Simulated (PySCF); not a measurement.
Simulated characterisation data

[PySCF: geometry: GFN2-xTB; NMR shieldings at PBE0/pcSseg-1/GIAO; relativity neglected; in vacuum; averaged over atoms made equivalent by symmetry, fast rotation or ring inversion; one conformer]

δ = σ(ref) − σ, references computed at the same level: $^{1}$H (31.72 ppm) and $^{13}$C (186.93 ppm) against TMS. Splittings of carbon signals by F and P are missing where no couplings were computed. Where no couplings were computed, multiplicities follow the n + 1 count of equivalent neighbours, and m marks all less simple cases (inequivalent or close neighbours, rings, F or P nearby). Shifts are as computed. Against solution values, carbons near 30 ppm lie about +3 ppm off and those near 130 ppm about +5 ppm. Of 1309 compounds with measured shifts, 239 miss one by over three times the rms of a fit or turn the order of signals round; such compounds aren't used in these exercises.

**1.** `C=C(F)C(=C)C#CC[SiH3]`, C7H9FSi. $^{1}$H NMR (400 MHz, computed): δ 6.15 (m, 1H), 5.89 (m, 1H), 5.40 (m, 1H), 5.17 (m, 1H), 4.05 (t, 3H), 2.04 (q, 2H). $^{13}$C{$^{1}$H} NMR (computed): δ 173.4 (C), 130.2 (C), 129.8 (CH2), 101.2 (CH2), 99.6 (C), 82.3 (C), 0.8 (CH2).

**2.** `C[C@@H](F)[C@H]1CC[Si@H]1P`, C5H12FPSi. $^{1}$H NMR (400 MHz, computed): δ 5.66 (m, 1H), 4.79 (m, 1H), 2.31 (m, 1H), 2.01 (m, 1H), 1.78 (m, 1H), 1.54 (m, 1H), 1.38 (m, 2H), 1.23 (m, 3H), 1.20 (m, 1H). $^{13}$C{$^{1}$H} NMR (computed): δ 96.6, 36.3, 23.7, 22.5, 10.5.

Of two timed runs behind this (PBE0/pcSseg-1 NMR shielding; inputs of 18 to 20 atoms), the shorter took 42 s of wall time and the longer 72 s, on one thread of Arm Neoverse N1 or Arm Neoverse V1. The hosts were shared with other jobs.
